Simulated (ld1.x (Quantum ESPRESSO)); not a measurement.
**promethium ultrasoft: all-electron and pseudo phase curves**

* Element: Pm (Z = 61)
* Generator: ld1.x (Quantum ESPRESSO) 7.5
* Type: ultrasoft
* Functional: PBE
* Relativity: scalar-relativistic
* Frozen core: [Kr] 4d10
* Valence charge: 15
* Reference configuration: 4f4.5 5s2 5p6 5d0.5 6s2 6p0
* Partial waves: 5s (bound): rcut 1.90, rcutus 2.25 bohr; 6s (bound): rcut 1.90, rcutus 2.25 bohr; 5p (bound): rcut 2.35, rcutus 3.05 bohr; 6p (bound, empty): rcut 2.35, rcutus 3.05 bohr; 5d (bound): rcut 3.20, rcutus 3.70 bohr; 5d channel at 0.5 Ry: rcut 3.20, rcutus 3.70 bohr; 4f (bound): rcut 1.05, rcutus 1.35 bohr; 4f channel at 0.3 Ry: rcut 1.05, rcutus 1.35 bohr
* Local potential: all-electron potential smoothed inside 1.50 bohr (lloc = -1)
* Core correction: a·sin(br)/r model core inside 0.75 bohr
* Augmentation charge: PSQ, inside the norm-conserving radii

The phase is arctan(r·u′/u) with u = r·R(r), unwrapped; energies in Ry, scanned from -5 to 5 Ry. A pole is an energy at which the radial function vanishes at the test radius. The pseudo phase is shifted by a multiple of π to meet the all-electron one at the reference energy, and phase errors are pseudo minus all-electron; the curves can meet again beyond the range given. Levels narrower than the energy grid can be missing from the lists of poles. n/a: not evaluated, since a narrow level or a reset projector energy made the automatic matching unsafe.

```csv
channel,radius (bohr),reference energy (Ry),"poles, all-electron","poles, pseudo",unbroken range about the reference energy with phases within 0.05 rad,phase error 1 Ry above the reference energy (rad)
s,3.99,-0.28,"-3.18, 0.62, 4.56","0.62, 4.63",n/a,n/a
p,3.99,-0.10,"-1.74, 1.35","-1.74, -1.30, 0.91, 3.95",-1.1 to 0.1,-0.108
d,3.99,-0.17,"0.07, 2.76","-0.77, 0.06, 1.30",-0.3 to 0.7,-0.163
f,3.99,-0.34,"-0.33, 1.84, 4.91","-0.32, 1.84, 4.91",not even at the reference energy,+0.002
```

Note: ghost state, extra bound levels that the all-electron valence spectrum of the same l lacks: s at -104.1 eV (p, d not tested). A true bound ghost makes a file unfit for plane-wave use. Its overlap operator is not positive definite in a basis up to 400 Ry (lowest eigenvalue p -0.54, d -1.83), so the file is unfit for use: the generalised eigenproblem breaks down once the basis is large enough, and its test numbers describe a broken file.

Phases in the d channel:

```json
{"E (Ry)": "-5.00", "all-electron": "1.457", "pseudo": "4.601"}
{"E (Ry)": "-4.48", "all-electron": "1.451", "pseudo": "4.596"}
{"E (Ry)": "-3.96", "all-electron": "1.443", "pseudo": "4.589"}
{"E (Ry)": "-3.44", "all-electron": "1.433", "pseudo": "4.581"}
{"E (Ry)": "-2.92", "all-electron": "1.421", "pseudo": "4.571"}
{"E (Ry)": "-2.40", "all-electron": "1.405", "pseudo": "4.560"}
{"E (Ry)": "-1.88", "all-electron": "1.381", "pseudo": "4.546"}
{"E (Ry)": "-1.36", "all-electron": "1.343", "pseudo": "4.536"}
{"E (Ry)": "-0.84", "all-electron": "1.259", "pseudo": "1.808"}
{"E (Ry)": "-0.32", "all-electron": "0.603", "pseudo": "0.515"}
{"E (Ry)": "0.20", "all-electron": "-1.666", "pseudo": "-1.674"}
{"E (Ry)": "0.72", "all-electron": "-1.964", "pseudo": "-2.000"}
{"E (Ry)": "1.24", "all-electron": "-3.429", "pseudo": "-4.662"}
{"E (Ry)": "1.76", "all-electron": "-4.466", "pseudo": "-4.908"}
{"E (Ry)": "2.28", "all-electron": "-4.638", "pseudo": "-5.107"}
{"E (Ry)": "2.80", "all-electron": "-4.718", "pseudo": "-5.627"}
{"E (Ry)": "3.32", "all-electron": "-4.782", "pseudo": "-6.923"}
{"E (Ry)": "3.84", "all-electron": "-4.867", "pseudo": "-7.453"}
{"E (Ry)": "4.36", "all-electron": "-5.092", "pseudo": "-7.620"}
{"E (Ry)": "4.88", "all-electron": "-6.938", "pseudo": "-7.700"}
```

The run behind this took 2.2 s on one thread (processor not recorded).
